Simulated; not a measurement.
Reaction (redistribution): `[CH3][Ta]([OH])([F])=[S]` + `C[O][Mo](=[O])([Cl])([Cl])[Cl]` → `[CH3][Ta]([F])(=[S])[Cl]` + `C[O][Mo](=[O])([OH])([Cl])[Cl]`

Isolated molecules relaxed with PBE0-D4/def2-TZVP; ΔE leaves out vibrations. CCSD(T)/CBS adds triple-zeta CCSD(T) − MP2 to the extrapolated MP2 energy (def2 sets, frozen cores). DFT in def2-TZVPP. B3LYP here is the variant with VWN-RPA as its local correlation; programs differ in this. HSE06 is defined as in plane-wave codes. def2 core potentials past Kr. For Mo, Ta outer-core shells are correlated without core-valence functions, which leaves a few kJ/mol of doubt a bond. One conformer a species, not always the lowest.

| level | ΔE (kJ/mol) | difference from CCSD(T)/CBS |
| --- | --- | --- |
| LDA (SPW92) | 0.7 | -1.1 |
| PBE-D4 | 0.6 | -1.2 |
| revPBE-D4 | 0.6 | -1.2 |
| BLYP-D4 | 1.2 | -0.6 |
| B97M-V | -4.2 | -6.0 |
| PBE0-D4 | -0.1 | -1.9 |
| B3LYP-D4 | 0.3 | -1.5 |
| r2SCANh-D4 | -2.5 | -4.3 |
| HSE06-D4 | 0.0 | -1.8 |
| BHLYP-D4 | -0.8 | -2.6 |
| CAM-B3LYP-D4 | -1.6 | -3.4 |
| ωB97X-V | -2.3 | -4.1 |
| ωB97M-V | -1.0 | -2.8 |
| B2PLYP | 0.5 | -1.3 |
| PBE-QIDH | 1.0 | -0.8 |
| PBE | -0.1 | -1.9 |
| revPBE | -0.6 | -2.4 |
| BLYP | -0.6 | -2.4 |
| r2SCAN | -2.9 | -4.7 |
| PBE0 | -0.7 | -2.5 |
| B3LYP | -1.1 | -2.9 |
| r2SCANh | -2.7 | -4.5 |
| HSE06 | -0.6 | -2.4 |
| BHLYP | -2.0 | -3.8 |
| CAM-B3LYP | -2.3 | -4.1 |
| LC-ωPBE | -2.1 | -3.9 |
| RPA@PBE/def2-TZVPP | -3.8 | -5.6 |
| HF/def2-SVP | -7.0 | -8.8 |
| MP2/def2-SVP | 3.8 | 2.0 |
| CCSD/def2-SVP | -1.0 | -2.8 |
| HF/def2-TZVPP | -4.2 | -6.0 |
| MP2/def2-TZVPP | 5.3 | 3.5 |
| SCS-MP2/def2-TZVPP | 2.9 | 1.1 |
| CCSD/def2-TZVPP | -2.1 | -3.9 |
| CCSD(T)/def2-TZVPP | -2.2 | -4.0 |
| HF/def2-QZVPP | -2.9 | -4.7 |
| MP2/def2-QZVPP | 8.1 | 6.3 |
| SCS-MP2/def2-QZVPP | 5.4 | 3.6 |
| MP2/CBS(def2) | 9.4 | 7.6 |
| CCSD/CBS(def2) | 1.9 | 0.1 |
| CCSD(T)/CBS | 1.8 | 0 |

Largest T1 diagnostic among the species: 0.025, so the coupled-cluster value is less sure than usual.

Leaving LDA and LC-ωPBE aside and taking each functional with its dispersion term where it has one, the values spread over 5.4 kJ/mol, from B97M-V to BLYP-D4. At CCSD(T), def2-SVP lies −3.4 kJ/mol from the extrapolated value and def2-TZVPP −4.0 kJ/mol.

CCSD(T)/CBS has its own doubt, a few kJ/mol and more with outer-core shells, so smaller differences from it don't rank the levels.

Wall-clock times of runs on species here (8 to 11 atoms): revPBE-D4/def2-TZVPP single point (4 runs), 1.5 to 10 s each on 2 to 4 threads, plus one NVIDIA H100 GPU for 2 of the runs; BHLYP-D4/def2-TZVPP single point (4 runs), 1.5 to 10 s each on 2 to 4 threads, plus one NVIDIA H100 GPU for 2 of the runs; B97M-V/def2-TZVPP single point (4 runs), 4.3 to 17 s each on 2 to 4 threads, plus one NVIDIA H100 GPU for 2 of the runs; PBE0-D4/def2-TZVP vibrational analysis (4 runs), 68 s to 16 min each on 2 to 4 threads, plus one NVIDIA H100 GPU for 2 of the runs. They ran on AMD EPYC 7R13 or AMD EPYC 9R45 (where recorded). Some hosts and some GPUs were shared, so the times are rough. The program was a development build.
